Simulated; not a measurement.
Consider the redistribution: `C=[C]([AlH2])[SiH2]S` + `[OH][Ga]([OH])[OH]` → `C=[C]([AlH2])[SiH2]O` + `[OH][Ga]([OH])[SH]`.

Program: an electronic-structure code. Geometries: PBE0-D4/def2-TZVP. ΔE: electronic, gas phase. CBS: MP2 limit from def2 TZ/QZ plus the TZ coupled-cluster correction, frozen cores. DFT in def2-TZVPP. For Ga outer-core shells are correlated without core-valence functions, which leaves a few kJ/mol of doubt a bond. Scalar relativity is left out up to krypton. Each species was taken in one conformer, which may not be the lowest. Close contacts that the SMILES don't draw, and that count in the energies: S···Al 2.57 Å in `C=[C]([AlH2])[SiH2]S`.

`C=[C]([AlH2])[SiH2]S`:

```xyz
12

C     2.020    0.174   -0.128
C     0.694    0.096   -0.256
Al   -0.528   -1.348   -0.895
Si   -0.533    1.282    0.419
S    -2.195   -0.159    0.665
H     2.532    1.007    0.355
H     2.684   -0.606   -0.500
H    -0.374   -2.807   -0.279
H    -1.233   -1.111   -2.302
H    -0.293    1.965    1.719
H    -1.107    2.243   -0.557
H    -1.667   -0.735    1.760
```

`[OH][Ga]([OH])[OH]`:

```xyz
7

O    -0.395   -1.508   -0.847
Ga    0.001    0.000    0.000
O    -0.484    0.220    1.693
O     0.879    1.288   -0.846
H    -0.871   -2.136   -0.298
H    -0.221    1.070    2.054
H     1.092    1.066   -1.755
```

`C=[C]([AlH2])[SiH2]O`:

Cartesian coordinates in Å:
```
C 0.355 -0.198 -1.763
C 0.030 0.154 -0.509
Al -1.320 1.540 -0.299
Si 0.836 -0.701 0.916
O -0.395 -1.250 1.875
H 1.089 -0.974 -1.990
H -0.098 0.268 -2.639
H -1.627 2.207 1.107
H -2.071 2.009 -1.618
H 1.697 -1.822 0.435
H 1.693 0.235 1.702
H -0.189 -1.467 2.784
```

`[OH][Ga]([OH])[SH]`:

```xyz
7

O    -1.399    1.219   -0.179
Ga   -0.076    0.043   -0.005
O     1.576    0.664   -0.205
S    -0.371   -2.077    0.433
H    -2.279    0.856   -0.067
H     1.597    1.605   -0.395
H     0.953   -2.310    0.419
```

```json
{"level": "PBE-D4", "ΔE (kcal/mol)": "-7.2", "difference from CCSD(T)/CBS": "4.1"}
{"level": "r2SCAN-D4", "ΔE (kcal/mol)": "-9.4", "difference from CCSD(T)/CBS": "1.9"}
{"level": "ωB97M-V", "ΔE (kcal/mol)": "-11.4", "difference from CCSD(T)/CBS": "-0.1"}
{"level": "PBE", "ΔE (kcal/mol)": "-8.2", "difference from CCSD(T)/CBS": "3.1"}
{"level": "PBE0", "ΔE (kcal/mol)": "-9.7", "difference from CCSD(T)/CBS": "1.6"}
{"level": "HF/def2-TZVPP", "ΔE (kcal/mol)": "-19.0", "difference from CCSD(T)/CBS": "-7.7"}
{"level": "SCS-MP2/def2-TZVPP", "ΔE (kcal/mol)": "-11.4", "difference from CCSD(T)/CBS": "-0.1"}
{"level": "SCS-MP2/def2-QZVPP", "ΔE (kcal/mol)": "-11.6", "difference from CCSD(T)/CBS": "-0.3"}
{"level": "MP2/CBS(def2)", "ΔE (kcal/mol)": "-10.7", "difference from CCSD(T)/CBS": "0.6"}
{"level": "CCSD/CBS(def2)", "ΔE (kcal/mol)": "-12.6", "difference from CCSD(T)/CBS": "-1.3"}
{"level": "CCSD(T)/CBS", "ΔE (kcal/mol)": "-11.3", "difference from CCSD(T)/CBS": "0"}
```

Largest T1 diagnostic among the species: 0.014.

The D4 term adds +1.5 kcal/mol with B3LYP and +0.8 kcal/mol with PBE0; it sums over pairs of atoms, weighted by their polarisabilities, and B3LYP, whose exchange is more repulsive, gets the larger term. In def2-TZVPP, CCSD(T) changes the Hartree–Fock value by +8.1 kcal/mol (the triples alone add +1.3 kcal/mol) and MP2 changes it by +8.7 kcal/mol.

B3LYP here is the variant with VWN-RPA as its local correlation; programs differ in this.

CCSD(T)/CBS has its own doubt, a few kJ/mol and more with outer-core shells, so smaller differences from it don't rank the levels.

Wall times of runs on species here (7 to 12 atoms): PBE-D4/def2-TZVPP single point (4 runs), 2 to 4.4 s each on 2 to 4 threads; r2SCAN-D4/def2-TZVPP single point (4 runs), 3.3 to 6.5 s each on 2 to 4 threads; wB97M-V/def2-TZVPP single point (4 runs), 7.5 to 14 s each on 2 to 4 threads; CCSD(T)/def2-QZVPP single point (2 runs), 11 to 28 s each on one NVIDIA H100 GPU, with 2 threads; PBE0-D4/def2-TZVP relaxation (4 runs), 17 s to 2.8 min each on 2 to 4 threads; PBE0-D4/def2-TZVP vibrational analysis (3 runs), 92 s to 3.7 min each on 2 to 4 threads. They ran on AMD EPYC 7R13 or Arm Neoverse V2 (where recorded). Some hosts and some GPUs were shared with other jobs. The program was a development build.
